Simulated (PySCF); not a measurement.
Species: C₅H₆F₄OS.
Numbering: `[CH3:1][C@@H:2]([F:3])[O:4][C:5](=[S:6])[CH2:7][C:8]([F:9])([F:10])[F:11]` (hydrogens: H12, H13, H14 on C1; H15 on C2; H16, H17 on C7)

The same species was optimised twice, with GFN2-xTB and with PBE0-D3(BJ)/def2-SVP (PySCF), and the same property calculations (PySCF, gas phase) were run on both structures.

```csv
coordinate,GFN2-xTB,PBE0-D3(BJ)/def2-SVP,change
C1–C2 (Å),1.514,1.499,-0.015
C2–F3 (Å),1.369,1.356,-0.013
C2–O4 (Å),1.403,1.413,+0.010
C7–C8 (Å),1.525,1.516,-0.009
C5=S6 (Å),1.618,1.626,+0.008
C8–F10 (Å),1.342,1.337,-0.005
C8–F11 (Å),1.336,1.331,-0.005
C5–C7 (Å),1.508,1.505,-0.003
C8–F9 (Å),1.335,1.333,-0.002
O4–C5 (Å),1.335,1.333,-0.002
C5–C7–C8 (°),111.7,114.7,+3.0
O4–C5–C7 (°),111.6,109.8,-1.8
S6–C5–C7 (°),122.3,123.8,+1.5
C7–C8–F10 (°),110.7,109.5,-1.2
C7–C8–F9 (°),112.6,111.4,-1.2
C1–C2–O4 (°),108.6,107.5,-1.1
F9–C8–F10 (°),106.7,107.8,+1.1
F10–C8–F11 (°),106.4,107.5,+1.1
C1–C2–O4–C5 (°),164,163,-1
C2–O4–C5–S6 (°),-5,-3,+2
O4–C5–C7–C8 (°),-56,-59,-3
C5–C7–C8–F9 (°),-52,-54,-2
```

Rotational constants: A = 1332, B = 639.6, C = 513.9 MHz (GFN2-xTB) against A = 1335, B = 627.9, C = 505.7 MHz (PBE0-D3(BJ)/def2-SVP). Point groups within 0.08 Å: C1 and C1.

On the GFN2-xTB structure: HOMO (eV) -7.14 [PBE0/pcSseg-1]; LUMO (eV) -2.07 [PBE0/pcSseg-1]; dipole (D) 3.31 [PBE0/pcSseg-1]; GIAO shielding of C1 (ppm) 164.8 [PBE0/pcSseg-1]; GIAO shielding of C2 (ppm) 79.4 [PBE0/pcSseg-1]; GIAO shielding of F3 (ppm) 315.3 [PBE0/pcSseg-1]; GIAO shielding of O4 (ppm) 20.1 [PBE0/pcSseg-1]; GIAO shielding of C5 (ppm) -33.7 [PBE0/pcSseg-1]; GIAO shielding of S6 (ppm) -33.1 [PBE0/pcSseg-1]; GIAO shielding of C7 (ppm) 130.1 [PBE0/pcSseg-1]; GIAO shielding of C8 (ppm) 54.5 [PBE0/pcSseg-1].

**Question.** What do these properties become on the PBE0-D3(BJ)/def2-SVP structure?

**Answer.** 
```json
{"property": "HOMO (eV)", "level": "PBE0/pcSseg-1", "on GFN2-xTB": "-7.14", "on PBE0-D3(BJ)/def2-SVP": "-7.13", "change": "+0.01"}
{"property": "LUMO (eV)", "level": "PBE0/pcSseg-1", "on GFN2-xTB": "-2.07", "on PBE0-D3(BJ)/def2-SVP": "-2.05", "change": "+0.02"}
{"property": "dipole (D)", "level": "PBE0/pcSseg-1", "on GFN2-xTB": "3.31", "on PBE0-D3(BJ)/def2-SVP": "3.34", "change": "+0.03"}
{"property": "energy, GFN2-xTB geometry as zero (kcal/mol)", "level": "PBE0/pcSseg-1", "on GFN2-xTB": "0.0", "on PBE0-D3(BJ)/def2-SVP": "-0.9", "change": "-0.9"}
{"property": "GIAO shielding of C1 (ppm)", "level": "PBE0/pcSseg-1", "on GFN2-xTB": "164.8", "on PBE0-D3(BJ)/def2-SVP": "163.7", "change": "-1.1"}
{"property": "GIAO shielding of C2 (ppm)", "level": "PBE0/pcSseg-1", "on GFN2-xTB": "79.4", "on PBE0-D3(BJ)/def2-SVP": "80.0", "change": "+0.6"}
{"property": "GIAO shielding of F3 (ppm)", "level": "PBE0/pcSseg-1", "on GFN2-xTB": "315.3", "on PBE0-D3(BJ)/def2-SVP": "319.2", "change": "+3.9"}
{"property": "GIAO shielding of O4 (ppm)", "level": "PBE0/pcSseg-1", "on GFN2-xTB": "20.1", "on PBE0-D3(BJ)/def2-SVP": "11.1", "change": "-9.0"}
{"property": "GIAO shielding of C5 (ppm)", "level": "PBE0/pcSseg-1", "on GFN2-xTB": "-33.7", "on PBE0-D3(BJ)/def2-SVP": "-34.0", "change": "-0.3"}
{"property": "GIAO shielding of S6 (ppm)", "level": "PBE0/pcSseg-1", "on GFN2-xTB": "-33.1", "on PBE0-D3(BJ)/def2-SVP": "-17.3", "change": "+15.8"}
{"property": "GIAO shielding of C7 (ppm)", "level": "PBE0/pcSseg-1", "on GFN2-xTB": "130.1", "on PBE0-D3(BJ)/def2-SVP": "130.2", "change": "+0.1"}
{"property": "GIAO shielding of C8 (ppm)", "level": "PBE0/pcSseg-1", "on GFN2-xTB": "54.5", "on PBE0-D3(BJ)/def2-SVP": "56.1", "change": "+1.6"}
```

The heavy atoms differ by 0.075 Å rms after alignment. Among bonds between heavy atoms C1–C2 changes most (-0.015 Å). Changes are differences of the printed values. Neither structure is proved a minimum here.

Conformer computed: `[CH3:1][C@@H:2]([F:3])[O:4][C:5](=[S:6])[CH2:7][C:8]([F:9])([F:10])[F:11]`: C1–C2–O4–C5 163°, C2–O4–C5–S6 -3°, O4–C5–C7–C8 -59°, C5–C7–C8–F9 -54°.

Wall-clock times with 17 atoms in the input: PBE0/pcSseg-1 NMR shielding (2 runs), 27 to 43 s each on 1 to 2 threads; PBE0-D3(BJ)/def2-SVP geometry optimisation, 77 s on 2 threads. They ran on Intel Xeon Platinum 8488C (where recorded). The times give a sense of scale, and aren't a controlled comparison. Some hosts were shared with other jobs.
